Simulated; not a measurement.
H$_{3}$Cl$_{3}$GaN, triplet, at the geometry of the source list (a higher spin typed on purpose: for a closed-shell molecule this is an excited state). Base run: PBE/STO-3G.

The program was given this input:
Input:
```yaml
crystal:
  periodic: [false, false, false]
  atoms:
    - {symbol: Ga, position_ang: [-0.05630000, 0.79050000, 0.85770000]}
    - {symbol: Cl, position_ang: [1.99400000, 1.23270000, 0.96550000]}
    - {symbol: Cl, position_ang: [-0.88350000, -0.45510000, 2.33240000]}
    - {symbol: Cl, position_ang: [-1.31960000, 2.16210000, -0.10850000]}
    - {symbol: N, position_ang: [0.05360000, -0.75350000, -0.81750000]}
    - {symbol: H, position_ang: [-0.63240000, -0.54040000, -1.53910000]}
    - {symbol: H, position_ang: [-0.13650000, -1.68460000, -0.45200000]}
    - {symbol: H, position_ang: [0.98070000, -0.75170000, -1.23850000]}
basis:
  gaussian:
    orbitals: STO-3G
hamiltonian:
  xc: pbe
magnetization: {spin_polarized: true, initial_magnetization: 2}
```

The bond that is stretched is that between atoms 2 and 1. A test that says stable can miss a lower solution.

Variants of this job, named by their change:

```tsv
change	ΔE vs base (kcal/mol)	<S^2>	stability test says
base	0.000	2.001	minimum
spin_polarized = on; lower_state_search = off	0.001	2.001	undecided (no full test)
spin_polarized = on; lower_state_search = standard	0.000	2.001	minimum
bond × 1.25	-15.61	2.001	minimum
spin_polarized = on; lower_state_search = off; bond × 1.25	-15.61	2.001	undecided (no full test)
spin_polarized = on; lower_state_search = standard; bond × 1.25	-15.61	2.001	minimum
bond × 1.5	-10.53	2.002	minimum
spin_polarized = on; lower_state_search = off; bond × 1.5	-10.52	2.002	undecided (no full test)
spin_polarized = on; lower_state_search = standard; bond × 1.5	-10.53	2.002	minimum
bond × 1.8	-2.63	2.003	minimum
spin_polarized = on; lower_state_search = off; bond × 1.8	-2.63	2.003	undecided (no full test)
spin_polarized = on; lower_state_search = standard; bond × 1.8	-2.63	2.003	minimum
bond × 2.2	0.97	2.003	minimum
spin_polarized = on; lower_state_search = off; bond × 2.2	1.08	2.003	undecided (no full test)
spin_polarized = on; lower_state_search = standard; bond × 2.2	0.97	2.003	minimum
bond × 3.0	1.99	2.003	minimum
spin_polarized = on; lower_state_search = off; bond × 3.0	1.99	2.003	undecided (no full test)
spin_polarized = on; lower_state_search = standard; bond × 3.0	1.99	2.003	minimum
```

On stretching, the SCF can end on different states; <S^2> shows the spin contamination of each.
